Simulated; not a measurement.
The numbers below are computed, except where a source is named.
Hs7+, 101 electrons, occupied as [Rn] 5f14 6d1 (the NIST ground configuration).

Code: a radial shooting solver on a logarithmic mesh with Libxc functionals. Model: scalar-relativistic Kohn-Sham, LDA (Slater exchange, Perdew-Wang correlation), spin-polarised, spherical densities, finite nucleus; open shells are filled with parallel spins first (spin-orbit coupling, left out, can overturn this in heavy ions); Fermi nuclear charge, rms radius 5.97 fm (estimated from 0.836 A^(1/3) + 0.57 fm).

Energy parts (eV):
part                       energy
total                 -1156334.63
kinetic                1484497.60
electron-nucleus      -3032152.43
Hartree                 408014.09
exchange-correlation    -16693.90

Orbitals (lengths in bohr, moments of r in powers of bohr; r(90%) holds 90 % of the orbital's charge):
| orbital | occ. | eigenvalue (eV) | r(90%) |
|---|---|---|---|
| 1s down | 1 | -174090.5 | 0.0199 |
| 1s up | 1 | -174090.5 | 0.0199 |
| 2s up | 1 | -34882.95 | 0.0696 |
| 2s down | 1 | -34882.90 | 0.0696 |
| 2p up | 3 | -26913.30 | 0.0717 |
| 2p down | 3 | -26913.26 | 0.0717 |
| 3s up | 1 | -9312.939 | 0.169 |
| 3s down | 1 | -9312.919 | 0.169 |
| 3p up | 3 | -7174.181 | 0.185 |
| 3p down | 3 | -7174.161 | 0.185 |
| 3d up | 5 | -5769.274 | 0.175 |
| 3d down | 5 | -5769.243 | 0.175 |
| 4s up | 1 | -2662.397 | 0.350 |
| 4s down | 1 | -2662.361 | 0.350 |
| 4p up | 3 | -1968.994 | 0.392 |
| 4p down | 3 | -1968.959 | 0.392 |
| 4d up | 5 | -1434.170 | 0.413 |
| 4d down | 5 | -1434.129 | 0.413 |
| 4f up | 7 | -921.9267 | 0.408 |
| 4f down | 7 | -921.8886 | 0.408 |
| 5s up | 1 | -727.4419 | 0.685 |
| 5s down | 1 | -727.3637 | 0.685 |
| 5p up | 3 | -498.5007 | 0.793 |
| 5p down | 3 | -498.4261 | 0.793 |
| 5d up | 5 | -307.2956 | 0.919 |
| 5d down | 5 | -307.2099 | 0.919 |
| 6s up | 1 | -193.0980 | 1.43 |
| 6s down | 1 | -192.7162 | 1.42 |
| 6p up | 3 | -133.3988 | 1.75 |
| 6p down | 3 | -132.7444 | 1.75 |
| 5f up | 7 | -131.7777 | 1.20 |
| 5f down | 7 | -131.5898 | 1.20 |
| 6d up | 1 | -84.2579 | 2.28 |
| 6d down | 0 | -83.3645 | 2.28 |

The highest occupied level is 6d up at -84.258 eV. The electron density at the nucleus is 2.807e+07 e/bohr^3 (large components only). The spin density at the nucleus is -42.33 e/bohr^3 (1s -0.49, 2s -2.39, 3s 0.66, 4s 0.94, 5s -0.04, 6s -41.01). Spin moment in Bohr magnetons: 1.

The run behind this took 0.38 s of wall time on one thread (processor not recorded).
